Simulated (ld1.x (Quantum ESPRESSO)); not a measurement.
LDA (PZ) PAW dataset for scandium (Sc), scalar-relativistic all-electron reference.

* Element: Sc
* Generator: ld1.x (Quantum ESPRESSO) 7.5
* Type: PAW
* Functional: LDA (PZ)
* Relativity: scalar-relativistic
* Frozen core: [Ar]
* Valence charge: 3
* Reference configuration: 3d2 4s1 4p0
* Partial waves: 4s (bound): rcut 1.05, rcutus 1.35 bohr; 4s channel at 1.4 Ry: rcut 1.05, rcutus 1.35 bohr; 4p (bound, empty): rcut 2.80, rcutus 3.75 bohr; 4p channel at 0.95 Ry: rcut 2.80, rcutus 3.75 bohr; 3d (bound): rcut 2.85, rcutus 3.30 bohr; 3d channel at 0.25 Ry: rcut 2.85, rcutus 3.30 bohr
* Local potential: all-electron potential smoothed inside 2.55 bohr (lloc = -1)
* Core correction: a·sin(br)/r model core, default radius (ld1.x builds one for every PAW set, though the input has nlcc=.false.)
* Augmentation charge: BG, radius 0.75 bohr

All-electron outer shells of the reference configuration (LDA (PZ), scalar-relativistic, ld1.x):

| shell | level (eV) | outermost node (bohr) | outermost maximum (bohr) |
| --- | --- | --- | --- |
| 3s | -51.77 | 0.42 | 0.93 |
| 3p | -30.77 | 0.39 | 0.97 |
| 4s | -3.68 | 1.34 | 3.22 |
| 3d | -1.51 | – | 1.15 |
| 4p | -1.24 | 1.52 | 4.39 |

(1) Does this generation succeed?

Results:

(1) No. ld1.x (Quantum ESPRESSO) 7.5 stopped with "run_pseudo: Errors in PS-KS equation": the pseudo-atom solver did not find the valence states with the expected number of nodes, which is the usual sign of a ghost state. Before that it printed "Warning: n=1, l=0 expected 0 nodes, found 1".

The run behind this lasted 1.6 s of wall time on one thread (processor not recorded).
